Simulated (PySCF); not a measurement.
# Worked example: entropy of an ideal gas

B(H)(F)2(OH2) (BF2H3O), SMILES FBF.O (of its parts, which are bonded in the computed structure), neutral, multiplicity 1.

Geometry optimised at PBE-D3(BJ)/def2-SVP.

PySCF with PBE-D3(BJ)/def2-SVP gives the harmonic wavenumbers 185, 265, 272, 447, 499, 680, 690, 989, 1038, 1068, 1300, 1567, 2568, 3614, 3710 cm⁻¹ and the rotational temperatures 0.4138, 0.3806, 0.2238 K. The molar mass is 67.83 g/mol, the symmetry number 1, the spin multiplicity 1.

Task: Work out the entropy at 298.15 K and 1 atm in the rigid-rotor, harmonic-oscillator model.

Result: 
Translation (Sackur–Tetrode at 1 atm): S = R[1.5 ln M + 2.5 ln T − 1.16487] = 161.3 J/(mol K).
Rotation: q = (√π/σ) T^1.5/√(θA θB θC) = 48600, S = R[ln q + 3/2] = 102.2 J/(mol K).
Vibration: with u = 1.4388 ν/T, each mode gives R[u/(e^u − 1) − ln(1 − e^−u)]:
```tsv
ν (cm⁻¹)	modes	u	S (J/(mol K))
185	1	0.89	9.53
265	1	1.28	6.81
272	1	1.31	6.63
447	1	2.16	3.37
499	1	2.41	2.76
680	1	3.28	1.38
690	1	3.33	1.33
989	1	4.77	0.41
1038	1	5.01	0.34
1068	1	5.15	0.30
1300	1	6.27	0.11
1567	1	7.56	0.04
```
The stiffer modes add less than 0.005 each. Sum 33.0 J/(mol K).
Spin: R ln 1 = 0.0 J/(mol K).
Total 296.5 J/(mol K); the program's own thermochemistry gives 296.5. Translation makes up 54 % and vibration 11 %. Anharmonicity, hindered rotation and orbital degeneracy are left out.
